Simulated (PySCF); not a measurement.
In(F)(vinyl)2 (C₄H₆FIn), SMILES C=[CH][In]([F])[CH]=C. Atoms are numbered in the order given.

```xyz
12

In    -0.0782     0.0413     0.0000
F     -1.8991    -0.7958     0.0000
C     -0.1902     2.1822     0.0000
C      0.8916     2.9851     0.0000
H     -1.1991     2.6324     0.0000
H      0.7986     4.0874     0.0000
H      1.9258     2.5981     0.0000
C      1.2663    -1.6279     0.0000
C      0.7134    -2.8569     0.0000
H      2.3637    -1.5078     0.0000
H      1.3282    -3.7767     0.0000
H     -0.3823    -2.9926     0.0000
```

Geometry: PBE-D3(BJ)/def2-SVP. The def2 effective core potentials stand for the cores of In; spin–orbit coupling is left out. The values are those of a single conformer.

Vertical ionisation energy (IE) and electron affinity (EA) in eV. Rows of orbital energies are one-electron estimates. Where ΔSCF, EOM or ADC give a negative EA the extra electron is unbound and the value depends on the basis.

```tsv
level	IE	EA
−ε(HOMO), −ε(LUMO), B3LYP/def2-TZVP (PySCF)	7.66	1.98
−ε(HOMO), −ε(LUMO), PBE/def2-TZVP (PySCF)	(withheld)	(withheld)
```

### Question
Some entries are withheld; supply them. (Estimate from the structure and the level; the computed values follow.)

### Answer

- −ε(HOMO), −ε(LUMO), PBE/def2-TZVP (PySCF), IE: 6.61
- −ε(HOMO), −ε(LUMO), PBE/def2-TZVP (PySCF), EA: 2.53
